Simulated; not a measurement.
Clusters of 7 atoms, binary: binding per atom (eV) at several levels, gas phase, relaxed structures. Clusters are the lowest isomers that short searches found in that spin, judged at the geometry's level. Core potentials for Sn, Te in the def2 sets, no spin–orbit coupling. Binding counts from free atoms in the multiplicity of their measured ground term, without zero-point energy. The structures are stationary points that may keep the symmetry of their start. Remarks come from the PBE and PBE0 runs and from stability tests at other levels; not every state was tested.

```tsv
species	state	geometry	PBE-D4/def2-SVP	PBE-D4/def2-TZVP	r2SCAN-D4/def2-TZVP	PBE0-D4/def2-SVP	PBE0-D4/def2-TZVP	remarks
Ge4Te3	singlet	PBE0-D4/def2-SVP	2.99	3.01	2.82	2.81	2.84	–
Si2Sn5	singlet	PBE-D4/def2-SVP	3.11	3.14	2.99	2.96	3.00	–
AlSi6	doublet	B3LYP-D4/def2-SVP	3.35	3.39	3.27	3.20	3.26	–
Al2B5	doublet	PBE0-D4/def2-SVP	4.01	3.94	3.84	3.89	3.81	–
Ge2C5	singlet	r2SCAN-D4/def2-SVP	5.36	5.30	4.99	5.05	4.99	restricted SCF unstable in HF
Si4C3	singlet	r2SCAN-D4/def2-SVP	4.72	4.73	4.52	4.50	4.52	–
Li6Si	singlet	B3LYP-D4/def2-TZVP	1.44	1.39	1.37	1.39	1.35	restricted SCF unstable in HF
```

Cost: 70 timed runs behind this (inputs of 7 atoms) took 0.75 s to 5.3 min of wall time each (median 9.8 s), on 4 threads of various Arm Neoverse and Intel Xeon processors. The hosts were shared with other jobs. The program was a development build.
